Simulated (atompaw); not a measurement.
**Plane-wave convergence, PAW (atompaw) potential for copper (Cu)**

Cu (Z = 29), PAW, made with atompaw 4.2.0.5 (PBE, scalar-relativistic). Core [Ne] 3s2, reference 3p6 3d10 4s1 4p0. Waves: 4s (bound): rc 1.80 bohr; 4s channel at 0.1 Ry: rc 1.80 bohr; 3p (bound): rc 1.15 bohr; 4p (bound, empty): rc 1.80 bohr; 3d (bound): rc 1.25 bohr; 3d channel at 1.55 Ry: rc 1.25 bohr. Local part: troulliermartins scheme with l = 3 at -0.5 Ry, radius 1.55 bohr. Core correction: smooth core density matched at 0.80 bohr. Augmentation charge: besselshape compensation charge, radius 1.45 bohr; PAW radius 1.80 bohr; waves and projectors: custom rrkj gramschmidtortho.

The pseudo-atom Hamiltonian at the reference potential is diagonalised in spherical Bessel functions j_l(qr) that vanish at 20 bohr, with q² up to the cutoff. All-electron valence levels (Ry): 4s -0.3388, 3p -5.3025, 4p -0.0512, 3d -0.3703.

How do the lowest levels (Ry) of each channel move with the cutoff, and are there ghosts?

```json
{"cutoff (Ry)": "8", "s #1": "-0.3387", "s #2": "0.0079", "p #1": "-0.0508", "p #2": "0.0554", "d #1": "0.0627", "f #1": "0.1119", "f #2": "0.2395", "Σ f·Δε (mRy)": "35840.9"}
{"cutoff (Ry)": "15", "s #1": "-1.4196", "s #2": "-0.3386", "p #1": "-0.0512", "p #2": "0.0553", "d #1": "0.0624", "f #1": "0.1119", "f #2": "0.2395", "Σ f·Δε (mRy)": "35835.9"}
{"cutoff (Ry)": "30", "s #1": "-3.2412", "s #2": "-0.3388", "p #1": "-4.8200", "p #2": "-0.0511", "d #1": "-0.0127", "f #1": "0.1119", "f #2": "0.2395", "Σ f·Δε (mRy)": "6471.5"}
{"cutoff (Ry)": "45", "s #1": "-3.3822", "s #2": "-0.3388", "p #1": "-5.2683", "p #2": "-0.0511", "d #1": "-0.3109", "f #1": "0.1119", "f #2": "0.2395", "Σ f·Δε (mRy)": "799.8"}
{"cutoff (Ry)": "60", "s #1": "-3.3865", "s #2": "-0.3388", "p #1": "-5.3001", "p #2": "-0.0511", "d #1": "-0.3665", "f #1": "0.1119", "f #2": "0.2395", "Σ f·Δε (mRy)": "53.4"}
{"cutoff (Ry)": "90", "s #1": "-3.3878", "s #2": "-0.3389", "p #1": "-5.3018", "p #2": "-0.0511", "d #1": "-0.3697", "f #1": "0.1119", "f #2": "0.2395", "Σ f·Δε (mRy)": "11.6"}
{"cutoff (Ry)": "140", "s #1": "-3.3882", "s #2": "-0.3389", "p #1": "-5.3024", "p #2": "-0.0511", "d #1": "-0.3703", "f #1": "0.1119", "f #2": "0.2395", "Σ f·Δε (mRy)": "1.6"}
{"cutoff (Ry)": "200", "s #1": "-3.3882", "s #2": "-0.3389", "p #1": "-5.3025", "p #2": "-0.0511", "d #1": "-0.3704", "f #1": "0.1119", "f #2": "0.2395", "Σ f·Δε (mRy)": "0.3"}
{"cutoff (Ry)": "400", "s #1": "-3.3882", "s #2": "-0.3389", "p #1": "-5.3025", "p #2": "-0.0511", "d #1": "-0.3704", "f #1": "0.1119", "f #2": "0.2395", "Σ f·Δε (mRy)": "0.0"}
```

Result: ghost state, extra bound levels that the all-electron valence spectrum of the same l lacks: s at -46.1 eV (a true bound ghost makes a file unfit for plane-wave use); 10 mRy is reached at 100 Ry and 1 mRy at 160 Ry.

Time and hardware: the atompaw run behind this took 8.7 s of wall time on one thread (processor not recorded).
